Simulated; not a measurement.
Program: an electronic-structure code.

A structure relaxed at PBE0-D4/def2-TZVP, charge 0, multiplicity 1:

```json
{"atom": "C1", "x (Å)": "-2.346", "y (Å)": "-1.189", "z (Å)": "0.714"}
{"atom": "O2", "x (Å)": "-1.453", "y (Å)": "-0.461", "z (Å)": "-0.095"}
{"atom": "Mo3", "x (Å)": "0.335", "y (Å)": "-0.632", "z (Å)": "-0.550"}
{"atom": "O4", "x (Å)": "0.509", "y (Å)": "-0.473", "z (Å)": "-2.216"}
{"atom": "O5", "x (Å)": "0.881", "y (Å)": "-2.148", "z (Å)": "-0.067"}
{"atom": "O6", "x (Å)": "1.335", "y (Å)": "0.683", "z (Å)": "0.288"}
{"atom": "C7", "x (Å)": "1.993", "y (Å)": "1.853", "z (Å)": "-0.136"}
{"atom": "H8", "x (Å)": "-2.620", "y (Å)": "-0.583", "z (Å)": "1.582"}
{"atom": "H9", "x (Å)": "-3.246", "y (Å)": "-1.411", "z (Å)": "0.137"}
{"atom": "H10", "x (Å)": "-1.897", "y (Å)": "-2.126", "z (Å)": "1.057"}
{"atom": "H11", "x (Å)": "3.023", "y (Å)": "1.833", "z (Å)": "0.230"}
{"atom": "H12", "x (Å)": "1.484", "y (Å)": "2.725", "z (Å)": "0.282"}
{"atom": "H13", "x (Å)": "2.001", "y (Å)": "1.930", "z (Å)": "-1.227"}
```

(1) Give its formula and SMILES.

(2) Point group (tolerance 0.08 Å, 0.16 Å for H)?

(3) Summarise the bond lengths by kind.

## Answers

(1) C2H6MoO4, `C[O][Mo](=[O])(=[O])[O]C`.

(2) C2.

(3) 2 × C–O 1.408 Å; 6 × C–H 1.093 to 1.094 Å; 4 × Mo–O 1.682 to 1.853 Å.

Wall-clock times of runs on this molecule (13 atoms): PBE0-D4/def2-TZVP relaxation, 33 s; PBE0-D4/def2-TZVP vibrational analysis, 2.2 min. They ran on one NVIDIA H100 GPU, with 2 threads of AMD EPYC 7R13. The hosts and some GPUs were shared with other jobs. The program was a development build.
